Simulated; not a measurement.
Q: These are the eigenvalues of the occupied orbitals of an atom or ion with whole-number occupations (eV). Method: scalar-relativistic Kohn-Sham, PBEsol, spin-unpolarised, spherical densities, finite nucleus; Fermi nuclear charge, rms radius of each element as measured or else 0.836 A^(1/3) + 0.57 fm; computed with a radial shooting solver on a logarithmic mesh with Libxc functionals.

1s: -135510.1
2s: -26027.00
2p: -21132.10
3s: -6752.934
3p: -5413.696
3d: -4360.268
4s: -1831.190
4p: -1394.659
4d: -993.7097
4f: -583.0742
5s: -468.5031
5p: -328.8757
5d: -192.2990
6s: -116.3674
6p: -80.5016
5f: -66.3436

Which element is it, and in what charge state? The configuration may be excited.

A: Z = 98, californium, charge +5: Cf5+ in [Rn] 5f7. The list shows which subshells hold electrons but not how many an open one holds; the 1s level, -4979.9 hartree, gives Z - s = 99.8 by -(Z - s)^2/2, which with screening and relativity narrows Z to a few neighbours, and the depths of the outer levels then fix element, charge and occupations together.

Timing: the run behind this took 0.22 s (wall time) on one thread (processor not recorded).
